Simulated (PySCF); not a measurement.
Compound: C4H8OSi.
Geometry (GFN2-xTB, Å), atoms numbered from 1 in this order:
```xyz
14
C4H8OSi angstrom
C      3.2071   -0.4929    0.6419
C      2.4196    0.0262   -0.1038
Si     1.1666    0.8169   -1.2259
O     -0.3472    0.4574   -0.7779
C     -1.0015    0.6440    0.4427
C     -2.3609   -0.0374    0.3987
H      3.9042   -0.9465    1.2873
H      1.1685    0.2249   -2.5548
H      1.4308    2.2614   -1.1687
H     -1.1214    1.7189    0.6315
H     -0.3929    0.2240    1.2537
H     -2.2346   -1.0958    0.1860
H     -2.8669    0.0772    1.3534
H     -2.9720    0.4012   -0.3861
```

A PySCF run (density fitting, gas phase, GFN2-xTB geometry) gave HOMO -7.71 eV, LUMO -0.20 eV, dipole 1.51 D and E = -520.933 Eh.

Question: Which of these levels was it?
A. revPBE/pcSseg-1
B. PBE0/def2-SVPD
C. X3LYP/pcSseg-0

Answer: C. It is X3LYP/pcSseg-0. All candidates on this geometry:

```
                                                    level and settings           kind  basis functions  SCF cycles     E (Eh)  HOMO (eV)  LUMO (eV)  dipole (D)
revPBE/pcSseg-1, damping 0.3 at the start, DIIS from the seventh cycle            GGA              149          21  -521.7526      -6.63      -1.15        1.27
                                       X3LYP/pcSseg-0, start guess sap  global hybrid               74          14  -520.9328      -7.71      -0.20        1.51
                                          PBE0/def2-SVPD, grid level 4  global hybrid              191          14  -521.2690      -8.17      -0.42        1.24
```

The nearest other candidate, by the summed differences of HOMO and LUMO, is PBE0/def2-SVPD: its HOMO differs by -0.46 eV and its LUMO by -0.22 eV. Cycle counts include a coarse-grid stage where the run had one.

Wall times with 14 atoms in the input: X3LYP/pcSseg-0 indirect spin-spin coupling, 18 s; revPBE/pcSseg-1 indirect spin-spin coupling, 50 s; TDDFT PBE0/def2-SVPD, 77 s. They ran on one thread of Arm Neoverse N1. The times give a sense of scale, and aren't a controlled comparison. The hosts were shared with other jobs.
